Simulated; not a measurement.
Reaction (formal exchange of groups at a B–C bond): `CC(Cl)BS` + `BCO` → `BCBS` + `CC(O)Cl`

Calculated with an electronic-structure code (gas phase, PBE0-D4/def2-TZVP geometries, no zero-point term in ΔE). CCSD(T)/CBS is the MP2 limit (def2-TZVPP, def2-QZVPP) plus CCSD(T) − MP2 in def2-TZVPP, frozen cores. Functionals use def2-TZVPP. B3LYP here is the variant with VWN-RPA as its local correlation; programs differ in this. One conformer a species, not always the lowest. Close contacts that the SMILES don't draw, and that count in the energies: O···B 1.68 Å in `BCO`.

`CC(Cl)BS`:

Cartesian coordinates in Å:
```
C -0.261 -1.226 -0.223
C 0.736 -0.097 -0.166
Cl 1.127 0.475 -1.844
B 0.341 1.281 0.491
S -1.301 1.796 0.916
H 0.143 -2.081 -0.767
H -1.185 -0.922 -0.720
H -0.505 -1.550 0.793
H 1.690 -0.448 0.232
H 1.192 2.083 0.727
H -1.977 0.689 0.561
```

`BCO`:

```xyz
8

B    -0.646    0.450    0.428
C     0.797   -0.033    0.126
O    -0.146   -0.224   -1.023
H    -0.941    1.594    0.255
H    -1.395   -0.302    0.986
H     1.183   -0.985    0.478
H     1.579    0.643   -0.205
H    -0.430   -1.143   -1.044
```

`BCBS`:

```xyz
10

B     1.106    0.592    0.784
C     0.574   -0.122   -0.486
B    -0.956    0.205   -0.503
S    -2.237   -0.918    0.009
H     1.387   -0.031    1.767
H     1.198    1.785    0.812
H     0.987    0.382   -1.370
H     0.777   -1.193   -0.506
H    -1.365    1.279   -0.831
H    -1.471   -1.979    0.324
```

`CC(O)Cl`:

```xyz
9

C    -0.699   -0.610   -0.068
C     0.532    0.166    0.322
O     1.262    0.629   -0.746
Cl    0.027    1.542    1.410
H    -1.219   -0.984    0.813
H    -1.389    0.026   -0.628
H    -0.404   -1.454   -0.696
H     1.214   -0.422    0.934
H     0.675    1.108   -1.341
```

```json
{"level": "PBE0-D4", "ΔE (kcal/mol)": "-14.0"}
{"level": "B3LYP-D4", "ΔE (kcal/mol)": "-14.8"}
{"level": "B2PLYP", "ΔE (kcal/mol)": "-14.7"}
{"level": "r2SCAN", "ΔE (kcal/mol)": "-14.8"}
{"level": "PBE0", "ΔE (kcal/mol)": "-14.5"}
{"level": "SCS-MP2/def2-QZVPP", "ΔE (kcal/mol)": "-13.8"}
{"level": "HF/CBS(def2)", "ΔE (kcal/mol)": "-21.6"}
{"level": "CCSD/CBS(def2)", "ΔE (kcal/mol)": "-14.9"}
```

What does CCSD(T)/CBS give? (Best estimate.)

The calculation gave: -13.8 kcal/mol. The listed levels differ from it by -0.2, -1.0, -0.9, -1.0, -0.7, 0.0, -7.8, -1.1 kcal/mol.

Largest T1 diagnostic among the species: 0.014.

The D4 term adds +1.0 kcal/mol with B3LYP and +0.5 kcal/mol with PBE0; it sums over pairs of atoms, weighted by their polarisabilities, and B3LYP, whose exchange is more repulsive, gets the larger term. In def2-TZVPP, CCSD(T) changes the Hartree–Fock value by +8.2 kcal/mol (the triples alone add +1.1 kcal/mol) and MP2 changes it by +8.5 kcal/mol. From PBE to PBE0 (25 % exact exchange), in def2-TZVPP and without D4, ΔE moves by −1.2 kcal/mol.

CCSD(T)/CBS has its own doubt, a few kJ/mol and more with outer-core shells, so smaller differences from it don't rank the levels.

Wall times of runs on species here (8 to 11 atoms): PBE0-D4/def2-TZVPP single point (4 runs), 1.6 to 9.6 s each on 2 to 4 threads; B3LYP-D4/def2-TZVPP single point (4 runs), 2.2 to 13 s each on 2 to 4 threads; MP2/def2-QZVPP single point (4 runs), 10 to 55 s each on 2 to 4 threads; PBE0-D4/def2-TZVP relaxation (4 runs), 16 s to 5.3 min each on 2 to 4 threads; CCSD(T)/def2-TZVPP single point (4 runs), 20 s to 2.5 min each on 2 to 4 threads; PBE0-D4/def2-TZVP vibrational analysis (3 runs), 49 s to 5.5 min each on 2 threads. They ran on various Arm Neoverse and Intel Xeon processors. The hosts were shared with other jobs. The program was a development build.
